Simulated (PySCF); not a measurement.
NICS in isomers of C5H6FP.

NICS = −σ at a ghost point: NICS(0) at the centroid of the ring atoms, NICS(1) 1 Å to either side along the normal of their mean plane, zz for the tensor component along that normal. Level: GIAO PBE0/pcSseg-1 (PySCF, non-relativistic, gas phase) on the GFN2-xTB geometries, one conformer each. Atom numbers follow the mapped SMILES.

**Question.** Order these rings by mean NICS(1)zz, lowest (most negative) first (ppm).
A. ring C2–C3–C4–P5–C6 in `[CH3:1][c:2]1[cH:3][cH:4][pH:5][c:6]1[F:7]`
B. ring P4–C5–C6 in `[CH2:1]=[CH:2][CH2:3][P:4]1[CH:5]=[C:6]1[F:7]`
C. ring C2–C3–P4 in `[F:1][C:2]1=[CH:3][P:4]1[CH:5]1[CH2:6][CH2:7]1`

**Answer.** B (-13.1), C (-9.9), A (-8.8).

```csv
SMILES,ring,NICS(0),NICS(1),NICS(1)zz,HOMA,rms pucker (Å),ring atoms with four or more neighbours
C=CCP1C=C1F,"3-membered ring with P; formal bonds 1 double, 2 single",-25.8,-6.3,-13.1,-1.15,0.00,0
FC1=CP1C1CC1,"3-membered ring with P; formal bonds 1 double, 2 single",-24.4,-4.9,-9.9,-1.15,0.00,0
Cc1cc[pH]c1F,5-membered ring with P; bonds drawn aromatic by RDKit's count,-5.0,-5.2,-8.8,0.05,0.04,0
```

NICS(0) gives the same order. The isotropic NICS(1) gives another order. HOMA uses Krygowski's 1993 parameters. NICS(1) and NICS(1)zz are means over the two faces.

Timing: 3 timed runs behind this (PBE0/pcSseg-1 NMR shielding; inputs of 13 atoms) took 13 to 34 s of wall time each, on one thread of Arm Neoverse V2 (where recorded). Some machines were shared, so the times are rough.
